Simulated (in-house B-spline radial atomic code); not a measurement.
Spin-orbit splittings of orbital energies (j = l + 1/2 less j = l - 1/2) and ratios of mean radii (lower j over upper j) along the 75-electron series, configuration [Xe] 4f14 5d7. Computed with a radial B-spline atomic code at the basis-set limit: Dirac-Hartree-Fock, average of the configuration, finite nuclei.

For ions that NIST doesn't list, the configuration is carried over from the isoelectronic series.

```
  ion    Z  splitting of 5d (eV)  radius ratio of 5d  splitting of 4p (eV)  radius ratio of 4p  splitting of 4d (eV)  radius ratio of 4d
Mt34+  109                 33.05             0.96975                649.52             0.85479                109.35             0.96095
Ds35+  110                35.068             0.96931                 687.6             0.85135                114.76              0.9603
Rg36+  111                37.173             0.96887                727.82              0.8478                120.36             0.95965
Cn37+  112                39.366             0.96841                770.28             0.84416                126.18             0.95898
Fl39+  114                     ?                   ?                     ?                   ?                     ?                   ?
Mc40+  115                46.497               0.967                912.61              0.8326                144.93             0.95694
Lv41+  116                     ?                   ?                     ?                   ?                     ?                   ?
Ts42+  117                51.737             0.96601               1021.55             0.82432                158.58             0.95553
Og43+  118                54.509              0.9655                1080.8             0.81999                165.76             0.95482
```

**Question.** Fill in the row of Fl39+.

**Answer.** splitting of 5d (eV): 44.026; radius ratio of 5d: 0.96748; splitting of 4p (eV): 862.51; radius ratio of 4p: 0.83657; splitting of 4d (eV): 138.46; radius ratio of 4d: 0.95763.

**Question.** Fill in the row of Lv41+.

**Answer.** splitting of 5d (eV): 49.067; radius ratio of 5d: 0.96651; splitting of 4p (eV): 965.55; radius ratio of 4p: 0.82852; splitting of 4d (eV): 151.64; radius ratio of 4d: 0.95624.

**Question.** With what power of Z does the column «splitting of 5d (eV)» change over this range?

**Answer.** A fit of the logarithm of its size against log Z from Z = 109 to 118 has slope 6.31. An unscreened hydrogenic electron would give 4 at low Z; screening makes the apparent power larger near the neutral end, and relativity raises it again at high Z.

Run times: 9 timed runs behind this took 1.1 to 1.9 s of wall time each (median 1.2 s), on one thread (processor not recorded).
